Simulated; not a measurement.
The numbers below are computed, except where a source is named.
Task: The table gives one normalised radial function P(r) = r R(r) (large component) of Og7+ in [Hg] 5f14 6p(1/2: 2, 3/2: 3) 6d10 7s2 (r in bohr). Code: a radial shooting solver on a logarithmic mesh with Libxc functionals. Model: Dirac Kohn-Sham, BLYP, spin-unpolarised, spherical densities, finite nucleus; Fermi nuclear charge, rms radius 6.14 fm (estimated from 0.836 A^(1/3) + 0.57 fm).

r            P
0.0008988   0.0901
0.001208    0.0994
0.001625    0.1070
0.002202    0.1111
0.00296     0.1091
0.00398     0.0979
0.005351    0.0742
0.007195    0.0351
0.009751   -0.0207
0.01311    -0.0832
0.01763    -0.1361
0.0237     -0.1501
0.03186    -0.0945
0.04318     0.0386
0.05805     0.1771
0.07805     0.1935
0.1049      0.0042
0.1422     -0.2495
0.1912     -0.2066
0.2571      0.1810
0.3456      0.3759
0.4647     -0.0478
0.6298     -0.5406
0.8467     -0.2510
1.138       0.5553
1.53        0.9725
2.058       0.7131
2.789       0.2615
3.749       0.0459
5.041       0.0030

Which n and l does it have? It may be an empty orbital.

Result: n = 7, l = 0: the number of nodes gives n - l - 1 = 6, the rise at small r points to l (this Dirac orbital starts outside the nucleus as r^gamma with gamma = sqrt((l + 1)^2 - (Z/c)^2) = 0.51; the j = 1/2 orbital of l + 1 starts with the same power, but with a smaller coefficient, and then steepens), and the extent must fit the shell. The curve is that of 7s1/2. 7s1/2: eigenvalue -102.58 eV, 6 radial nodes at r = 0.00879, 0.0400, 0.105, 0.227, 0.454, 0.933 bohr, <r> = 1.64 bohr, 90 % of the charge inside 2.29 bohr.

Cost: the calculation behind this needed 0.16 s (wall time) on one thread (processor not recorded).
